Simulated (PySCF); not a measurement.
One entry of a table of gas-phase calculations, keyed by method. Lists by class give the value and the number of equivalent atoms.

```json
{
 "name": "InMe2(dmp)",
 "formula": "C7H18InN",
 "smiles": "C[N]1(C)CC[CH2][In]<-1([CH3])[CH3]",
 "charge": 0,
 "multiplicity": 1,
 "geometry_level": "PBE0-D3(BJ)/def2-SVP",
 "electronic_structure_code": "PySCF",
 "results": {
  "PBE0-D3(BJ)/def2-SVP geometry optimisation, gas phase, def2 core potentials past Kr": {
   "point_group": "C1",
   "rotational_constants_GHz": [1.304, 0.88, 0.813]
  },
  "PBE0/def2-SVPD ground state and vertical TDDFT (core frozen in the response)": {
   "dipole_D": 3.19,
   "homo_eV": -6.22,
   "lumo_eV": 0.04,
   "S1_eV": 5.35,
   "strongest_line_of_10_singlets_eV": 5.62,
   "T1_tda_eV": 5.02,
   "polarisability_au": 131.5,
   "singlets_eV_and_f": [
    [5.35, 0.05],
    [5.62, 0.076],
    [5.73, 0.02],
    [6.01, 0.0],
    [6.2, 0.006],
    [6.29, 0.007],
    [6.49, 0.029],
    [6.55, 0.003],
    [6.63, 0.033],
    [6.69, 0.023]
   ],
   "triplets_tda_eV": [5.02, 5.29, 5.54, 5.86]
  },
  "KT2/pcSseg-1 (def2-TZVP on In) ground state and GIAO shieldings": {
   "shift_vs_computed_TMS_C_by_class_ppm": [
    [66.0, 1],
    [47.2, 2],
    [31.1, 1],
    [13.9, 1],
    [-9.3, 2]
   ],
   "shift_vs_computed_TMS_H_by_class_ppm": [
    [2.21, 6],
    [2.11, 2],
    [1.97, 2],
    [0.74, 2],
    [-0.31, 6]
   ],
   "shielding_other_nuclei_by_class_ppm": [
    ["N", 209.1, 1]
   ]
  }
 }
}
```

The dipole equals about 10.6 × 10⁻³⁰ C·m (1 D = 3.33564 × 10⁻³⁰ C·m). In wavenumbers S1 is 43200 cm⁻¹ (1 eV = 8065.54 cm⁻¹). The rotational constants make it an asymmetric top with κ = (2B − A − C)/(A − C) = -0.72, nearer the prolate limit (−1).

Atoms past krypton carry effective core potentials; spin–orbit coupling is left out. Atoms bound to In lack the heavy atom's spin–orbit term in their shielding, so their NMR values are less reliable. NMR classes are plain means over equivalent atoms (diastereotopic ones count apart unless rotation or inversion swaps them), as if these changed places fast; in this geometry the members of some classes differ.

For the NMR shielding job (KT2/pcSseg-1 (def2-TZVP on In)), on an Intel Xeon 6975P-C with 2 threads, shared host with 192 logical CPUs at a one-minute load of 17, this took 43 s wall, 97 s CPU and 2.2 GiB of memory at its peak.

One conformer stands for the species.
